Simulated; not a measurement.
Cn I, 112 electrons, occupied as [Rn] 5f14 6d10 7s2 (a chosen configuration; the ground configuration is not known). All-electron calculation, Dirac Kohn-Sham, BLYP, spin-unpolarised, spherical densities, point nucleus. Program: a radial shooting solver on a logarithmic mesh with Libxc functionals.

Normalised radial functions P(r) = r R(r) (large component), r in bohr:

```
   r/bohr * 6d5/2 (the largest magnitude, 0.781, reaches the edge; | marks zero)
 0.001382                             *
 0.002251                             *
 0.003638                             *
 0.005927                             *
 0.009579                             *
   0.0156                             |*
  0.02522                             | *
  0.04108                             |    *
  0.06639                             |      *
   0.1082                             |  *
   0.1748                     *       |
   0.2847                          *  |
   0.4638                             |             *
   0.7496                           * |
    1.221  *                          |
    1.973     *                       |
    3.215                   *         |
    5.195                           * |
    8.464                             *
```

6d5/2: eigenvalue -6.767 eV, 3 radial nodes at r = 0.121, 0.308, 0.724 bohr, <r> = 1.83 bohr, 90 % of the charge inside 2.84 bohr.

Cost: the run behind this took 0.35 s of wall time on one thread of Arm Neoverse N1. The host was shared with other jobs, which can slow a run.
